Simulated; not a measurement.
Consider the ligand exchange at a Cu–O bond: `C1=C[O][Cu-][O+]=C1` + HBr → `[Cu][Br]` + `O=C/C=C\O`.

Gas-phase electronic energies from the program, PBE0-D4/def2-TZVP geometries. CCSD(T)/CBS adds triple-zeta CCSD(T) − MP2 to the extrapolated MP2 energy (def2 sets, frozen cores). DFT in def2-TZVPP. For Br outer-core shells are correlated without core-valence functions, which leaves a few kJ/mol of doubt a bond. Scalar relativity is left out up to krypton. Each species was taken in one conformer, which may not be the lowest.

Question: Is it downhill or uphill in electronic energy at CCSD(T)/CBS, and by how much? (Best estimate.)

Answer: The calculation gave: Downhill: ΔE = -27.3 kJ/mol.

Question: What do these levels give: B97M-V, r2SCANh-D4, BHLYP-D4, MP2/def2-TZVPP, CCSD(T)/def2-TZVPP, MP2/def2-QZVPP? (Best estimate.)

Answer: Computed: B97M-V -12.6, r2SCANh-D4 -20.6, BHLYP-D4 -33.9, MP2/def2-TZVPP -20.1, CCSD(T)/def2-TZVPP -19.7, MP2/def2-QZVPP -25.0 kJ/mol.

Largest T1 diagnostic among the species: 0.025, so the coupled-cluster value is less sure than usual.

Leaving LDA and LC-ωPBE aside and taking each functional with its dispersion term where it has one, the values, not all of them listed here, spread over 21.6 kJ/mol, from HSE06-D4 to B97M-V. LDA lies +15.4 kJ/mol from PBE without D4. From PBE to PBE0 (25 % exact exchange), in def2-TZVPP and without D4, ΔE moves by −10.2 kJ/mol.

Wall times of runs on species here (2 to 9 atoms): LC-wPBE/def2-TZVPP single point (3 runs), 0.55 to 4.2 s each; PBE0-D4/def2-TZVP vibrational analysis (4 runs), 3.5 s to 3.8 min each. They ran on 2 to 4 threads of AMD EPYC 7R13 or Arm Neoverse V1 (where recorded). Some hosts were shared, so the times are rough. The program was a development build.
